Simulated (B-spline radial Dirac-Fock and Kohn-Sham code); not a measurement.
# Atomic SCF run for Rf⁴⁺

ΔSCF core binding energies without Breit or QED terms, calculated with a B-spline atomic structure program. Keys: rel is the Hamiltonian (dirac, or spin-free x2c and nr, where L3 and M5 stand for the whole 2p and 3d shells), method is hf or an exchange,correlation pair (spin-unpolarised, also for the hole states), nuc the nuclear model, radius_factor scales its radius, rmax is the box in bohr, h the logarithmic mesh step, order the B-spline order, points the quadrature points per cell, c_factor scales the speed of light, and damp, ndamp, maxit and tol steer the iteration. The run stops when the commutator error falls below 10·tol·max(1, Z/10), or the numerical noise floor, and the energy has settled to about 1e-8 Ha; the virial ratio is −V/T.

Input (task.json):

```json
{"items": [{"Z": 104, "q": 4, "cfg": [[1, 0, 2], [2, 0, 2], [2, 1, 6], [3, 0, 2], [3, 1, 6], [3, 2, 10], [4, 0, 2], [4, 1, 6], [4, 2, 10], [4, 3, 14], [5, 0, 2], [5, 1, 6], [5, 2, 10], [5, 3, 14], [6, 0, 2], [6, 1, 6]], "A": 267, "rrms": 5.9532, "do": "settings", "holes": ["K", "L3", "M5"],
  "settings": [{"rel": "dirac", "method": "lda,vwn", "nuc": "fermi", "radius_factor": 1.0, "rmax": 45.0, "h": 0.5, "order": 6, "points": 10, "c_factor": 1.0, "maxit": 60, "damp": 0.5, "ndamp": 3, "tol": 1e-08}]}]}
```

Command: `python xray2_run.py task.json out`

Ground-state iterations:

```
iter   energy (Ha)        error
   1   -38678.99547115  8.47e+00
   2   -38683.85677901  1.00e+00
   3   -38687.74970245  3.08e-01
   4   -38687.90444325  1.03e-01
   5   -38687.91225742  3.59e-02
   6   -38687.91333358  3.15e-02
   7   -38687.91906254  2.34e-03
   8   -38687.91908530  9.46e-05
   9   -38687.91908536  1.50e-05
  10   -38687.91908536  1.39e-07
```

The ground state converged in 10 iterations, with total energy -38687.91909 Ha, virial ratio 1.75416 and highest orbital energy -55.20 eV. ΔSCF binding energies: K (1s) 158011.4 eV, L3 (2p3/2) 22941.0 eV, M5 (3d5/2) 5039.9 eV.
